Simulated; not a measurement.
All-electron atom: Zr38+ in 1s1.75 2s0.25 (fractional occupations, a model configuration).

All-electron calculation, scalar-relativistic Kohn-Sham, PBEsol, spin-polarised, spherical densities, finite nucleus; open shells are filled with parallel spins first (spin-orbit coupling, left out, can overturn this in heavy ions); Fermi nuclear charge, rms radius 4.2694 fm. Program: a radial shooting solver on a logarithmic mesh with Libxc functionals.

Energy parts (eV):
total: -39740.997
kinetic: 41514.280
electron-nucleus: -81852.100
Hartree: 1173.301
exchange-correlation: -576.478

Orbitals (lengths in bohr, moments of r in powers of bohr; r(max) is where P^2 peaks):
| orbital | occ. | eigenvalue (eV) | <r^4> | r(max) | <r^2> |
|---|---|---|---|---|---|
| 1s up | 1 | -21401.06 | 8.437e-06 | 0.02404 | 0.001815 |
| 1s down | 0.75 | -21362.64 | 8.457e-06 | 0.02405 | 0.001817 |
| 2s up | 0.25 | -5238.902 | 0.001118 | 0.1294 | 0.02603 |
| 2p up | 0 | -5103.967 | 0.0007100 | 0.1011 | 0.01941 |
| 3s up | 0 | -2289.723 | 0.02471 | 0.3277 | 0.1310 |
| 3d up | 0 | -2227.185 | 0.01136 | 0.2322 | 0.08397 |

The highest occupied level is 2s up at -5238.9 eV. The electron density at the nucleus is 6.083e+04 e/bohr^3 (large components only). The density falls to 0.001 e/bohr^3 at r = 0.44 bohr.

Cost: the calculation behind this took 0.04 s (wall time) on one thread (processor not recorded).
